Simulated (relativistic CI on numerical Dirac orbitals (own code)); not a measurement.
# Energy levels of Db37+

These numbers are calculated, not measured: Dirac-Coulomb-Breit CI, KLI orbitals optimised for each configuration, model QED (radiative potential, 1s self-energy scaled to tabulated hydrogen-like ionisation energies), unscaled Slater integrals (own radial code, finite nucleus).

Configuration list (outside the closed core [Kr] 4d10 4f14): 5s2 5p6, 5s2 5p5 5d, 5s2 5p5 5f, 5s 5p6 5d, 5s2 5p5 5g, 5s 5p6 5f, 5s2 5p5 6s, 5s 5p6 5g, 5p6 5d2, 5p5 5d3, 5p5 5d2 5f, 5p5 5d2 5g, 5p5 5d2 6s. Double excitations out of closed p, d and f shells are left out; levels of such configurations are missing from the list, as are those of other unlisted configurations, and high levels can miss mixing partners.

```csv
No.,Configuration,Term,J,E (eV),%,Lifetime (s),jj configuration (%)
1,5s2 5p6,1S,0,0.00,100,,closed (100)
2,5s2 5p5 5d,3P°,0,137.98,100,,5p3/2^3 5d3/2 (100)
3,5s2 5p5 5d,3P°,1,142.34,68,7.56e-11,5p3/2^3 5d3/2 (96)
4,5s2 5p5 5d,3F°,3,144.13,56,1.50e-02,5p3/2^3 5d3/2 (100)
5,5s2 5p5 5d,3D°,2,145.20,54,7.21e-03,5p3/2^3 5d3/2 (100)
6,5s2 5p5 5d,3F°,4,169.31,100,1.07e-05,5p3/2^3 5d5/2 (100)
7,5s2 5p5 5d,1D°,2,171.38,47,6.47e-06,5p3/2^3 5d5/2 (100)
8,5s2 5p5 5d,3D°,3,175.61,70,6.26e-06,5p3/2^3 5d5/2 (100)
9,5s2 5p5 5d,1P°,1,190.54,55,5.89e-13,5p3/2^3 5d5/2 (95)
10,5s2 5p5 5d,3F°,2,307.92,73,1.94e-08,5p1/2 5p3/2^4 5d3/2 (100)
11,5s2 5p5 5d,1P°,1,322.49,44,1.86e-13,5p1/2 5p3/2^4 5d3/2 (99)
12,5s2 5p5 5d,3P°,2,336.88,46,1.89e-08,5p1/2 5p3/2^4 5d5/2 (100)
13,5s2 5p5 5d,3F°,3,338.62,43,1.88e-08,5p1/2 5p3/2^4 5d5/2 (100)
14,5s2 5p5 5f,3D,1,351.30,96,1.08e-12,5p3/2^3 5f5/2 (96)
15,5s2 5p5 5f,3D,2,355.77,68,9.23e-13,5p3/2^3 5f5/2 (82)
16,5s2 5p5 5f,3G,4,357.55,56,7.25e-13,5p3/2^3 5f5/2 (100)
17,5s2 5p5 5f,3F,3,359.63,55,7.13e-13,5p3/2^3 5f5/2 (97)
18,5s2 5p5 5f,3G,5,362.72,100,9.26e-13,5p3/2^3 5f7/2 (100)
19,5s2 5p5 5f,1F,3,364.67,50,1.00e-12,5p3/2^3 5f7/2 (97)
20,5s2 5p5 5f,3F,4,368.10,69,8.99e-13,5p3/2^3 5f7/2 (100)
21,5s2 5p5 5f,1D,2,371.11,63,1.03e-12,5p3/2^3 5f7/2 (83)
22,5s 5p6 5d,3D,1,416.65,96,2.18e-13,5s 5d3/2 (96)
23,5s 5p6 5d,3D,2,418.28,68,2.54e-13,5s 5d3/2 (96)
24,5s2 5p5 6s,3P°,2,419.18,100,2.09e-09,5p3/2^3 6s (100)
25,5s2 5p5 6s,1P°,1,421.12,66,3.05e-13,5p3/2^3 6s (100)
26,5s 5p6 5d,3D,3,442.66,98,2.68e-13,5s 5d5/2 (98)
27,5s 5p6 5d,1D,2,448.48,71,2.69e-13,5s 5d5/2 (98)
28,5s2 5p5 5f,3G,3,522.87,72,7.18e-13,5p1/2 5p3/2^4 5f5/2 (100)
29,5s2 5p5 5f,3F,2,528.33,44,6.90e-13,5p1/2 5p3/2^4 5f5/2 (100)
30,5s2 5p5 5f,3D,3,531.41,52,7.37e-13,5p1/2 5p3/2^4 5f7/2 (99)
31,5s2 5p5 5f,3G,4,531.54,40,9.27e-13,5p1/2 5p3/2^4 5f7/2 (100)
32,5s2 5p5 5g,3F°,2,535.27,99,1.27e-12,5p3/2^3 5g7/2 (99)
33,5s2 5p5 5g,3F°,3,537.80,76,1.29e-12,5p3/2^3 5g7/2 (51)
34,5s2 5p5 5g,3H°,6,538.63,100,1.23e-12,5p3/2^3 5g9/2 (100)
35,5s2 5p5 5g,3H°,5,539.18,56,1.12e-12,5p3/2^3 5g7/2 (100)
36,5s2 5p5 5g,3F°,4,540.99,43,1.25e-12,5p3/2^3 5g9/2 (86)
37,5s2 5p5 5g,1G°,4,542.29,49,1.10e-12,5p3/2^3 5g7/2 (87)
38,5s2 5p5 5g,3G°,5,543.65,69,1.19e-12,5p3/2^3 5g9/2 (100)
39,5s2 5p5 5g,1F°,3,544.23,58,1.26e-12,5p3/2^3 5g9/2 (51)
40,5s2 5p5 6s,3P°,0,585.97,100,1.81e-09,5p1/2 5p3/2^4 6s (100)
41,5s2 5p5 6s,3P°,1,586.76,66,1.02e-12,5p1/2 5p3/2^4 6s (100)
42,5s 5p6 5f,3F°,2,630.77,99,1.93e-13,5s 5f5/2 (99)
43,5s 5p6 5f,3F°,3,631.04,75,2.01e-13,5s 5f5/2 (95)
44,5s 5p6 5f,3F°,4,636.40,98,2.17e-13,5s 5f7/2 (98)
45,5s 5p6 5f,1F°,3,640.34,76,2.08e-13,5s 5f7/2 (95)
46,5s2 5p5 5g,3H°,4,705.30,72,1.12e-12,5p1/2 5p3/2^4 5g7/2 (100)
47,5s2 5p5 5g,3F°,4,707.20,56,9.76e-13,5p1/2 5p3/2^4 5g9/2 (98)
48,5s2 5p5 5g,3H°,5,707.22,39,1.23e-12,5p1/2 5p3/2^4 5g9/2 (100)
49,5s2 5p5 5g,3G°,3,708.54,42,9.78e-13,5p1/2 5p3/2^4 5g7/2 (99)
50,5s 5p6 5g,3G,3,811.81,100,2.37e-13,5s 5g7/2 (100)
51,5s 5p6 5g,3G,4,812.06,96,2.32e-13,5s 5g7/2 (74)
52,5s 5p6 5g,3G,5,812.59,100,2.31e-13,5s 5g9/2 (100)
53,5s 5p6 5g,1G,4,814.68,95,2.37e-13,5s 5g9/2 (73)
54,5p6 5d2,3F,2,833.63,72,,5d3/2^2 (99)
55,5p6 5d2,3P,0,840.83,69,,5d3/2^2 (99)
56,5p6 5d2,3F,3,860.76,99,,5d3/2 5d5/2 (99)
57,5p6 5d2,3P,2,864.03,50,,5d3/2 5d5/2 (99)
58,5p6 5d2,3P,1,865.12,99,,5d3/2 5d5/2 (99)
59,5p6 5d2,1G,4,865.64,70,,5d3/2 5d5/2 (97)
60,5p6 5d2,3F,4,890.65,71,,5d5/2^2 (98)
61,5p6 5d2,1D,2,893.21,47,,5d5/2^2 (99)
62,5p6 5d2,1S,0,901.21,69,,5d5/2^2 (99)
63,5p5 5d3,3D°,2,972.88,28,,5p3/2^3 5d3/2^3 (97)
64,5p5 5d3,5D°,1,974.58,28,,5p3/2^3 5d3/2^3 (93)
65,5p5 5d3,5D°,0,975.44,48,,5p3/2^3 5d3/2^3 (97)
66,5p5 5d3,3F°,3,977.01,25,,5p3/2^3 5d3/2^3 (98)
67,5p5 5d3,5F°,3,996.71,37,,5p3/2^3 5d3/2^2 5d5/2 (97)
68,5p5 5d3,5S°,2,998.76,29,,5p3/2^3 5d3/2^2 5d5/2 (97)
69,5p5 5d3,5G°,4,998.92,30,,5p3/2^3 5d3/2^2 5d5/2 (97)
70,5p5 5d3,5D°,2,1000.54,39,,5p3/2^3 5d3/2^2 5d5/2 (96)
```

Energies count from the lowest computed level; ° marks odd parity; lifetimes are radiative, by E1, M1, E2, M2, E3 decay to levels of this space only; some are left blank where a channel outside the calculation adds to the decay or the decay crosses a small, uncertain gap. Filled j subshells are mostly left out of the jj labels.

The mean weight of the leading LS term, summed over parents, in these 70 levels is 67 %, and that of the leading jj configuration (from the same eigenvectors) 96 %, so jj coupling describes them better and the LS labels are nominal.

At this charge energies of transitions that change n are usually good to better than 1 %, and those within a shell (Δn = 0) to a few per cent.

LS names give the leading component of a level, which can be under half, so a name can repeat, a term be missing and a line seem to break the LS rules.

Cost: the run behind this took 2.2 s (wall time) on one thread of Arm Neoverse N1. The host was shared, so the time is rough.
